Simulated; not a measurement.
Species: Rn IV. Configuration: [Hg] 6p3. Calculated with a radial shooting solver on a logarithmic mesh with Libxc functionals: Dirac Kohn-Sham, BLYP, spin-unpolarised, spherical densities, finite nucleus; open shells fill j = l - 1/2 first; Fermi nuclear charge, rms radius 5.6915 fm.

Unscreened Slater integrals over Kohn-Sham orbitals (hartree). Large and small components are both included.

\begin{tabular}{lr}
integral & value \\ \hline
F0(6p3/2,6p3/2) & 0.40120 \\
F2(6p3/2,6p3/2) & 0.22065 \\
F0(6p3/2,6p1/2) & 0.42060 \\
G2(6p3/2,6p1/2) & 0.22253 \\
F0(6p3/2,6s1/2) & 0.44120 \\
G1(6p3/2,6s1/2) & 0.26614 \\
F0(6p3/2,5d5/2) & 0.48937 \\
F2(6p3/2,5d5/2) & 0.16042 \\
G1(6p3/2,5d5/2) & 0.052667 \\
G3(6p3/2,5d5/2) & 0.048488 \\
F0(6p1/2,6p1/2) & 0.44463 \\
F0(6p1/2,6s1/2) & 0.47083 \\
G1(6p1/2,6s1/2) & 0.32080 \\
F0(6p1/2,5d5/2) & 0.53457 \\
G3(6p1/2,5d5/2) & 0.071364 \\
F0(6s1/2,6s1/2) & 0.50407 \\
F0(6s1/2,5d5/2) & 0.59149 \\
G2(6s1/2,5d5/2) & 0.11841 \\
F0(5d5/2,5d5/2) & 0.82891 \\
F2(5d5/2,5d5/2) & 0.43778 \\
F4(5d5/2,5d5/2) & 0.29546 \\
\end{tabular}

Cost: the run behind this needed 0.13 s of wall time on one thread (processor not recorded).
